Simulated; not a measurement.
Results of a calculation; reference values are marked as such.
Q: The bohrium ion Bh+, 106 electrons, occupied as [Rn] 5f14 6d3 7s2 7d1 (not the ground configuration). Level of theory: scalar-relativistic Kohn-Sham, PBE, spin-unpolarised, spherical densities, point nucleus (a radial shooting solver on a logarithmic mesh with Libxc functionals). Some entries of the table are withheld. Estimate them.

orbital,occ.,eigenvalue (hartree),<r^2> (bohr^2)
1s,2,-6277.195,0.0001632
2s,2,-1250.275,0.002391
2p,6,-963.6390,0.002397
3s,2,-330.8217,0.01549
3p,6,-253.9288,(1)
3d,10,-203.7089,0.01533
4s,2,-92.23020,0.06955
4p,6,-67.35647,0.08631
4d,10,-48.22079,0.09308
4f,14,(2),0.08548
5s,2,(3),0.2742
5p,6,-14.93716,(4)
5d,10,-8.14425,0.4776
6s,2,-4.20251,1.222
6p,6,-2.18119,1.949
5f,14,-1.91905,0.8086
7s,2,-0.70419,7.290
6d,3,-0.66729,4.348
7p,0,-0.36155,14.43
7d,1,(5),45.33
6f,0,-0.07998,69.31

A: 
(1) 3p <r^2> (bohr^2): 0.01808
(2) 4f eigenvalue (hartree): -29.77472
(3) 5s eigenvalue (hartree): -23.06844
(4) 5p <r^2> (bohr^2): 0.3642
(5) 7d eigenvalue (hartree): -0.14436

Timing: the run behind this took 0.26 s of wall time on one thread (processor not recorded).
